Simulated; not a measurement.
Species: C5H7Si, charge -1, multiplicity 1. It need not be the lowest isomer of its formula. Whether it binds its extra electron was not tested at this geometry. 
Structure (B3LYP-D3(BJ)/def2-TZVP minimum search):
```
C
C 1 1.4257
H 2 1.0833 1 125.33
C 2 1.3993 3 126.03 1 179.41
H 4 1.0835 2 126.00 3 -0.66
C 4 1.4172 5 125.91 2 178.72
H 6 1.0835 4 125.91 5 0.00
C 6 1.3993 7 126.00 4 178.72
H 8 1.0833 6 126.03 7 0.66
Si 1 1.8099 2 126.64 3 -4.60
H 10 1.4994 1 113.18 2 32.30
H 10 1.4994 11 105.86 1 -124.52
H 10 1.5069 11 102.89 12 -107.63
```
Charge -1, spin multiplicity 1.

Basis-set convergence of Hartree-Fock and CCSD(T) correlation energies (hartree) with the program. Valence correlation only, unless marked. No spin-orbit coupling. No relativistic terms. This anion needs diffuse functions, which these sets lack.

| basis | functions | E(HF) | E(corr, CCSD(T)) |
|---|---|---|---|
| cc-pV(D+d)Z | 128 | -482.32970 | -0.86554 |
| cc-pV(T+d)Z | 287 | -482.39380 | -1.03640 |
| cc-pV(Q+d)Z | 549 | [?] | [?] |

### Question
Some entries are withheld; supply them.

### Answer

- cc-pV(Q+d)Z, E(HF): -482.41168
- cc-pV(Q+d)Z, E(corr, CCSD(T)): -1.08973
